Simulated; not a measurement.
`C[Si](F)(Cl)C#N` + `C[SeH]` → `C[Se]C#N` + `C[SiH](F)Cl`  (substitution at a C–Si bond)

Isolated molecules relaxed with PBE0-D4/def2-TZVP; ΔE leaves out vibrations. CCSD(T)/CBS adds triple-zeta CCSD(T) − MP2 to the extrapolated MP2 energy (def2 sets, frozen cores). For Se outer-core shells are correlated without core-valence functions, which leaves a few kJ/mol of doubt a bond. Scalar relativity is left out up to krypton.

`C[Si](F)(Cl)C#N`:

Cartesian coordinates in Å:
```
C -1.089 -0.129 -0.644
Si 0.496 0.471 0.053
F 1.533 0.821 -1.091
Cl 0.261 2.102 1.232
C 1.297 -0.832 1.086
N 1.751 -1.674 1.727
H -0.916 -1.008 -1.269
H -1.777 -0.401 0.159
H -1.554 0.650 -1.253
```

`C[SeH]`:

```xyz
6

C     0.420   -0.224   -0.268
Se   -0.916    1.148    0.093
H     1.085   -0.344    0.585
H     0.992    0.133   -1.123
H    -0.059   -1.166   -0.523
H    -1.521    0.453    1.236
```

`C[Se]C#N`:

```xyz
7

C    -0.365    0.278   -0.915
Se    0.371   -1.303   -0.045
C     0.649   -0.531    1.590
N     0.833   -0.066    2.631
H    -1.276    0.584   -0.408
H    -0.588   -0.033   -1.935
H     0.376    1.073   -0.918
```

`C[SiH](F)Cl`:

Cartesian coordinates in Å:
```
C -0.018 -0.939 -0.375
Si -0.035 0.728 0.411
F 1.215 0.866 1.389
Cl 0.132 2.185 -1.015
H -0.085 -1.719 0.388
H -0.864 -1.048 -1.057
H 0.904 -1.085 -0.943
H -1.249 1.012 1.203
```

```csv
species,HF/def2-TZVPP energy (Eh)
`C[Si](F)(Cl)C#N`,-980.07297
`C[SeH]`,-2440.05086
`C[Se]C#N`,-2531.80520
`C[SiH](F)Cl`,-888.29444
```

Work out ΔE.

ΔE = (-2531.80520) + (-888.29444) − (-980.07297) − (-2440.05086) = 0.02419 Eh = +15.2 kcal/mol. CCSD(T)/CBS gives +14.1 kcal/mol.

Largest T1 diagnostic among the species: 0.012.

From BLYP to BHLYP (50 % exact exchange), in def2-TZVPP and without D4, ΔE moves by +2.3 kcal/mol. In def2-TZVPP, CCSD(T) changes the Hartree–Fock value by −1.3 kcal/mol (the triples alone add −0.5 kcal/mol) and MP2 changes it by −1.8 kcal/mol. At CCSD(T), def2-SVP lies +1.0 kcal/mol from the extrapolated value and def2-TZVPP −0.3 kcal/mol.

Wall-clock times of runs on species here (6 to 9 atoms): PBE0-D4/def2-TZVPP single point (4 runs), 1.5 to 5.5 s each on 2 threads; CCSD(T)/def2-SVP single point (4 runs), 1.3 to 9 s each on 2 threads; CCSD(T)/def2-TZVPP single point (4 runs), 7 to 67 s each on 2 threads, plus one NVIDIA H100 GPU for one of the runs; PBE0-D4/def2-TZVP vibrational analysis (4 runs), 43 s to 1.8 min each on 2 threads, plus one NVIDIA H100 GPU for one of the runs. They ran on AMD EPYC 7R13 or Arm Neoverse V2 (where recorded). Some hosts and some GPUs were shared, so the times are rough. The program was a development build.
